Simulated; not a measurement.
1,2-elimination

Start structure (C₂H₈BNO, closed shell), relaxed at PBE0-D4/def2-TZVP:

B1  (-0.384, 0.711, 0.343)
N2  (0.940, 0.278, 0.114)
C3  (1.350, -0.968, -0.482)
O4  (-0.634, 1.936, 0.924)
H5  (0.153, 2.437, 1.145)
C6  (-1.635, -0.164, -0.046)
H7  (1.710, 0.872, 0.380)
H8  (1.954, -1.572, 0.204)
H9  (1.932, -0.814, -1.397)
H10  (0.470, -1.553, -0.746)
H11  (-1.665, -0.377, -1.120)
H12  (-1.629, -1.132, 0.463)
H13  (-2.562, 0.346, 0.218)
(Å)

The step: C₂H₈BNO ([CH3][NH][B]([CH3])[OH]) → CH₃BO ([CH3][B][O]) + CH₅N ([CH3][NH2]) (still joined by a long B–N bond); bonds formed: N2–H5; bonds broken: O4–H5; bonds weakened to dative contacts: B1–N2. Program: an electronic-structure code. Basis: def2-TZVPP and def2-QZVPP. Cores are frozen in the correlated methods. Extrapolation: Hartree–Fock as exp(−7.88 √X), correlation as X^−2.97. Energies below are by CCSD(T) at an estimated basis limit (MP2 extrapolated from triple and quadruple zeta, plus CCSD(T) − MP2 in triple zeta).

Q: What are the electronic barrier and the energy of the step, from the start structure to the end structure? (An estimate is asked for; the value comes from the calculation.)

A: Computed: Barrier 45.82 kcal/mol; step energy 28.18 kcal/mol (uphill); reverse barrier, their difference, 17.64 kcal/mol. Barrier and step energy count from the start structure, the reverse barrier from the end structure.

The saddle point: One imaginary mode of 1548i cm⁻¹.
```json
{"pair": "N2–H5", "start (Å)": "2.52", "saddle (Å)": "1.25", "end (Å)": "1.02"}
{"pair": "B1–N2", "start (Å)": "1.41", "saddle (Å)": "1.58", "end (Å)": "1.73"}
{"pair": "O4–H5", "start (Å)": "0.96", "saddle (Å)": "1.32", "end (Å)": "2.34"}
```

Zero-point energy (harmonic, PBE0-D4): ZPE is 69.86 kcal/mol at the start and 67.01 kcal/mol at the saddle, so the barrier goes from 45.82 to 42.97 kcal/mol.

First-order rate constant out of the start structure at 298 K by transition-state theory, with harmonic vibrational free energies alone and no tunnelling: ΔA‡ = 43.21 kcal/mol, so k = (kB T/h) exp(−ΔA‡/kB T) ≈ 10^-19 s⁻¹ (an order of magnitude at best: rotation, the number of equivalent paths and anharmonicity are left out).

No T1 diagnostic of these runs exceeds 0.015.

Labels in which every atom is bracketed show which atoms are joined, not bond orders.

For scale, one of the runs: CCSD(T)/def2-TZVPP, 267 basis functions, launched by `dft run in.yaml --threads 8 --pin off --events-out ev --progress --plain --max-ram 19148MiB`. Time: 100 s of wall clock on 8 CPU threads of an Arm Neoverse V1; the host was shared. Peak host memory: 7.2 GiB.
